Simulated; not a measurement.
Reactions of H₇InSi₂ (`[SiH3][SiH2][InH2]`).

Program: an electronic-structure code. Geometries: PBE0-D4/def2-TZVP. ΔE: electronic, gas phase. CBS: MP2 limit from def2 TZ/QZ plus the TZ coupled-cluster correction, frozen cores. This one scheme is used for every species. Functionals use def2-TZVPP. No spin–orbit coupling; open shells (•) take unrestricted orbitals. Elements past krypton have def2 core potentials. For In outer-core shells are correlated without core-valence functions, which leaves a few kJ/mol of doubt a bond. Each species was taken in one conformer, which may not be the lowest.

```
                                                                            reaction  MP2/CBS(def2) (kJ/mol)  ωB97M-V (kJ/mol)  CCSD(T)/CBS(def2) (kJ/mol)
                 `[SiH3][SiH2][InH2]` + `FC1BO1` → `FC1([SiH3])BO1` + `[SiH3][InH2]`                      25                21                          27
                                   `[SiH3][SiH2][InH2]` + H₂ → `[SiH3][InH2]` + SiH₄                      -4               -14                          -7
                                  `[SiH3][SiH2][InH2]` → `[InH2]`• + `[SiH2][SiH3]`•                     287               271                         279
                                 `[SiH3][SiH2][InH2]` + H–F → `F[SiH2][InH2]` + SiH₄                    -102              -111                        -100
                   `[SiH3][SiH2][InH2]` + `CB(O)F` → `CB(F)O[SiH3]` + `[SiH3][InH2]`                     -76               -75                         -71
                 `[SiH3][SiH2][InH2]` + `O=C(O)O` → `O=C(O)O[SiH2][SiH3]` + `[InH3]`                     -35               -42                         -35
                         `[SiH3][SiH2][InH2]` + `NBS` → `[SiH3]NBS` + `[SiH3][InH2]`                     -35               -34                         -30
`[SiH3][SiH2][InH2]` + `[CH2]1[NH][AlH]1` → `[SiH3][SiH2][N]1[CH2][AlH]1` + `[InH3]`                     -26               -30                         -24
                         `[SiH3][SiH2][InH2]` + `OBF` → `FBO[SiH2][SiH3]` + `[InH3]`                     -34               -42                         -35
    `[SiH3][SiH2][InH2]` + `[NH2][AlH][OH]` → `[NH2][AlH][O][SiH2][SiH3]` + `[InH3]`                     -58               -67                         -59
```

Largest T1 diagnostic: 0.018, for `[InH2]`•.

Wall times of runs on species here (2 to 13 atoms): PBE0-D4/def2-TZVPP single point (23 runs), 0.05 to 4.6 s each on 2 to 4 threads, plus one NVIDIA H100 GPU for one of the runs; wB97M-V/def2-TZVPP single point (23 runs), 0.15 to 19 s each on 2 to 4 threads, plus one NVIDIA H100 GPU for one of the runs; PBE0-D4/def2-TZVP relaxation (23 runs), 0.15 to 75 s each on 2 to 4 threads, plus one NVIDIA H100 GPU for one of the runs; PBE0-D4/def2-TZVP vibrational analysis (19 runs), 0.15 s to 3 min each on 2 to 4 threads. They ran on various AMD EPYC and Arm Neoverse processors (where recorded). Some hosts and some GPUs were shared, and the program was a development build.
